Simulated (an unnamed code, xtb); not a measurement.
GFN2-xTB against PBE0-D3(BJ) for GeF3Cl, multiplicity 1. Each level is taken at its own relaxed geometries (xtb for GFN2-xTB; the unnamed code for the rest; where no basis is named, def2-TZVP; DFT functionals carry a dispersion term only where D3 is named).

The structure compared is the lowest at PBE0-D3(BJ) among those that both levels reach and that pass the checks made (modes over 15 cm⁻¹, clear bonding, no singlet with degenerate open orbitals and, where defined, T1 under 0.022 for singlets or 0.03 for open shells and <S²> within 0.1 of the pure value). Its geometry at PBE0-D3(BJ):

```xyz
5

Ge     0.0000     0.0434     0.0346
F      1.3711     0.2445     1.0166
F      0.0000     1.2951    -1.1134
F     -1.3711     0.2445     1.0166
Cl     0.0000    -1.8274    -0.8886
```
Charge 0, spin multiplicity 1.

| quantity | GFN2-xTB | PBE0-D3(BJ) | GFN2-xTB − PBE0-D3(BJ) |
|---|---|---|---|
| mean Cl–Ge bond (Å) | 2.046 | 2.086 | -0.041 |
| mean F–Ge bond (Å) | 1.708 | 1.698 | +0.010 |
| highest mode (cm⁻¹) | 516 | 781 | -265 |
| harmonic zero-point energy (kcal/mol) | 3.85 | 5.53 | -1.69 |

The ab initio and DFT runs are restricted. Only some starts were tried; other isomers or loose complexes may lie lower. Modes are matched by rank, not by symmetry. 

PBE0-D3(BJ) is itself an approximate functional, so these are differences between two approximations. Differences are taken before rounding.
Bonds are judged by distance (1.2 times the sum of covalent radii, 1.32 for bridging hydrogen, 1.5 where pieces are held stiffly; atoms across a flat four-ring of two O, N, S or halogen bridges, and doubly bridged s-block atoms, are not joined).
